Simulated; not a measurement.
Fe XXII, configuration [He] 2s2 2p1 (the NIST ground configuration). All-electron calculation, scalar-relativistic Kohn-Sham, r2SCAN, spin-polarised, spherical densities, finite nucleus; open shells are filled with parallel spins first; meta-GGA in the generalised Kohn-Sham scheme; Fermi nuclear charge, rms radius 3.7377 fm. Program: a radial shooting solver on a logarithmic mesh with Libxc functionals.

Normalised radial functions P(r) = r R(r), r in bohr:

r,1s down,2s up,2p up
0.005747,1.3439,0.4480,0.0202
0.007132,1.6027,0.5332,0.0302
0.008923,1.9063,0.6323,0.0456
0.01107,2.2288,0.7358,0.0678
0.01374,2.5711,0.8428,0.1001
0.01706,2.9172,0.9455,0.1467
0.02134,3.2538,1.0347,0.2159
0.02649,3.5220,1.0864,0.3098
0.03287,3.6933,1.0814,0.4378
0.0408,3.7238,0.9929,0.6074
0.05104,3.5673,0.7833,0.8323
0.06335,3.2182,0.4463,1.0952
0.07862,2.6935,-0.0263,1.3915
0.09758,2.0547,-0.6075,1.6947
0.1221,1.3743,-1.2478,1.9658
0.1515,0.8066,-1.7831,2.1209
0.188,0.3996,-2.1039,2.1098
0.2334,0.1595,-2.1119,1.8967
0.2896,0.0486,-1.7987,1.5040
0.3624,0.0100,-1.2551,1.0030
0.4497,0.0014,-0.7129,0.5573
0.5582,0.0001,-0.3129,0.2435
0.6927,0.0000,-0.1004,0.0791
0.8667,0.0000,-0.0206,0.0167
1.076,0.0000,-0.0028,0.0023
1.335,0.0000,-0.0002,0.0002
1.657,0.0000,0.0000,0.0000

1s down: eigenvalue -8261.5 eV, 0 radial nodes, <r> = 0.0581 bohr, 90 % of the charge inside 0.104 bohr. 2s up: eigenvalue -1821.5 eV, 1 radial node at r = 0.0778 bohr, <r> = 0.245 bohr, 90 % of the charge inside 0.374 bohr. 2p up: eigenvalue -1739.7 eV, 0 radial nodes, <r> = 0.211 bohr, 90 % of the charge inside 0.339 bohr.

Time and hardware: the run behind this took 0.08 s of wall time on one thread (processor not recorded).
